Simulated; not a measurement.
Species: the fermium ion Fm39+. Configuration: [Kr] 4d10 4f14 5s1. All-electron calculation, scalar-relativistic Kohn-Sham, PBE, spin-unpolarised, spherical densities, finite nucleus; Fermi nuclear charge, rms radius 5.89 fm (estimated from 0.836 A^(1/3) + 0.57 fm). Program: a radial shooting solver on a logarithmic mesh with Libxc functionals.

Unscreened Slater integrals over Kohn-Sham orbitals (eV).

integral    value
F0(5s,5s)  46.999
F0(5s,4f)  56.166
G3(5s,4f)  6.5107
F0(5s,4d)  55.635
G2(5s,4d)  6.9721
F0(5s,4p)  55.910
G1(5s,4p)  5.7906
F0(4f,4f)  84.442
F2(4f,4f)  44.502
F4(4f,4f)  28.979
F6(4f,4f)  21.181
F0(4f,4d)  81.234
F2(4f,4d)  40.519
F4(4f,4d)  26.310
G1(4f,4d)  42.801
G3(4f,4d)  29.084
G5(4f,4d)  21.232
F0(4f,4p)  82.192
F2(4f,4p)  41.613
G2(4f,4p)  34.020
G4(4f,4p)  24.660
F0(4d,4d)  79.602
F2(4d,4d)  40.616
F4(4d,4d)  27.537
F0(4d,4p)  80.398
F2(4d,4p)  41.257
G1(4d,4p)  51.810
G3(4d,4p)  32.947
F0(4p,4p)  81.403
F2(4p,4p)  42.413

Run time: the run behind this needed 0.12 s of wall time on one thread (processor not recorded).
